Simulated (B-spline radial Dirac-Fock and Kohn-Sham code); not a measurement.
**Auger decay of the 3p1/2 hole in Np**

System: the Np atom, [Rn] 5f4 6d1 7s2.

Calculated with a radial atomic solver, using a relativistic independent-particle model: LDA orbitals of the hole state, radiative multipoles to third order, Auger rates from the Coulomb interaction with a continuum orbital, Dirac-Fock energies. Kinetic energies are configuration averages from the vacuum level; the two-hole energies are estimated from single-hole states.

| transition | kinetic energy (eV) | width (meV) | share (%) |
| --- | --- | --- | --- |
| M2-M3N5 | 107.4 | 262 | 1.8 |
| M2-M4N2 | 128.8 | 836 | 5.6 |
| M2-M5N2 | 313.4 | 936 | 6.3 |
| M2-M4N3 | 379.0 | 559 | 3.8 |
| M2-M3N6 | 465.0 | 482 | 3.2 |
| M2-M3N7 | 477.9 | 392 | 2.6 |
| M2-M4N4 | 651.3 | 278 | 1.9 |
| M2-M4N5 | 695.7 | 446 | 3.0 |
| M2-M4N6 | 1056.8 | 2660 | 18.0 |
| M2-M4N7 | 1066.7 | 4200 | 28.3 |

Coster-Kronig rates are the weakest part of this model and often come out 1.5 to 2.5 times too large. The listed channels hold 75 % of the non-radiative rate. Summed by principal shells, of 14.8 eV in all: MMN 78.5 %, MNN 9.0 %, MMO 8.5 %, MNO 2.4 %, MMP 1.0 %, MNP 0.3 %.
